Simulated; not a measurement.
Species: Rb3+. Configuration: [Ar] 3d10 4s2 4p4 (the NIST ground configuration). Method: Dirac Kohn-Sham, PBE, spin-unpolarised, spherical densities, point nucleus; open shells are shared between the two j in proportion to 2j + 1; computed with a radial shooting solver on a logarithmic mesh with Libxc functionals.

Normalised radial functions P(r) = r R(r) (large component), r in bohr:

r,3d3/2
0.004413,0.0001
0.005016,0.0001
0.005747,0.0002
0.006531,0.0003
0.007483,0.0004
0.008505,0.0006
0.009666,0.0009
0.01107,0.0013
0.01259,0.0018
0.01431,0.0026
0.01639,0.0037
0.01863,0.0052
0.02117,0.0074
0.02426,0.0106
0.02757,0.0149
0.03133,0.0208
0.0359,0.0295
0.0408,0.0407
0.04637,0.0558
0.05312,0.0773
0.06038,0.1043
0.06862,0.1394
0.07862,0.1875
0.08936,0.2450
0.1024,0.3207
0.1164,0.4071
0.1322,0.5084
0.1515,0.6316
0.1722,0.7593
0.1957,0.8938
0.2242,1.0364
0.2548,1.1613
0.2896,1.2672
0.3318,1.3473
0.3771,1.3826
0.4286,1.3728
0.4911,1.3116
0.5582,1.2098
0.6344,1.0733
0.7268,0.9030
0.826,0.7328
0.9388,0.5666
1.076,0.4070
1.222,0.2808
1.401,0.1761
1.592,0.1051
1.809,0.0576
2.073,0.0273
2.356,0.0121
2.677,0.0047
3.068,0.0015
3.486,0.0004
3.963,0.0001
4.54,0.0000
5.16,0.0000

3d3/2: eigenvalue -140.36 eV, 0 radial nodes, <r> = 0.522 bohr, 90 % of the charge inside 0.849 bohr.

Time and hardware: the run behind this took 0.14 s (wall time) on one thread (processor not recorded).
